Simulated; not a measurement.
Values are calculated unless marked as measured or tabulated.
All-electron atom: Ra in [Rn] 7s2. Code: a radial shooting solver on a logarithmic mesh with Libxc functionals. Model: scalar-relativistic Kohn-Sham, B86b exchange with PBE correlation, spin-polarised, spherical densities, finite nucleus; Fermi nuclear charge, rms radius 5.7211 fm.

Normalised radial functions P(r) = r R(r), r in bohr:

```
   r/bohr * 5d, o 6p, + 7s (the largest magnitude, 1.15, reaches the edge; | marks zero, & curves that meet)
 0.002862                             &+
 0.003386                             &+
 0.003973                             &+
 0.004662                             &+
 0.005471                             *&
 0.006472                             *&
 0.007595                             *&
 0.008913                             *&
  0.01046                             *&
  0.01237                             & o
  0.01452                             & o
  0.01704                             +*o
     0.02                             +* o
  0.02347                            +|* o
  0.02776                            +| *o
  0.03257                            +|  &
  0.03823                            +|  o*
  0.04486                            +| o  *
  0.05307                            +|o     *
  0.06227                             &       *
  0.07308                            o+        *
  0.08576                          o  |+        *
   0.1014                         o   | +       *
    0.119                        o    | +     *
   0.1397                         o   |+   *
   0.1639                           o &
   0.1939                        *   +|o
   0.2276                  *        + |   o
   0.2671               *          +  |     o
   0.3134               *           + |     o
   0.3708                  *          +  o
   0.4351                          * o| +
   0.5106                       o     |  +  *
   0.5992                    o        |   +           *
   0.7031                   o         |  +                   *
   0.8318                       o     +                          *
   0.9761                          +  o                         *
    1.145                        +    |      o               *
    1.344                       +     |             o  *
     1.59                        +    |          *      o
    1.866                           + |      *           o
     2.19                             | + *             o
     2.57                             | *   +       o
     3.04                             |*        &
    3.567                             *     o     +
    4.186                             *   o       +
    4.912                             * o        +
    5.811                             *o       +
    6.819                             &      +
    8.003                             &   +
    9.391                             & +
    11.11                             &+
    13.04                             &
     15.3                             &
```

5d: eigenvalue -69.235 eV, 2 radial nodes at r = 0.166, 0.461 bohr, <r> = 0.996 bohr, 90 % of the charge inside 1.46 bohr. 6p: eigenvalue -16.595 eV, 4 radial nodes at r = 0.0631, 0.180, 0.419, 0.978 bohr, <r> = 2.10 bohr, 90 % of the charge inside 3.05 bohr. 7s: eigenvalue -3.298 eV, 6 radial nodes at r = 0.0166, 0.0678, 0.174, 0.385, 0.836, 2.00 bohr, <r> = 4.73 bohr, 90 % of the charge inside 6.91 bohr.

The run behind this took 0.29 s of wall time on one thread (processor not recorded).
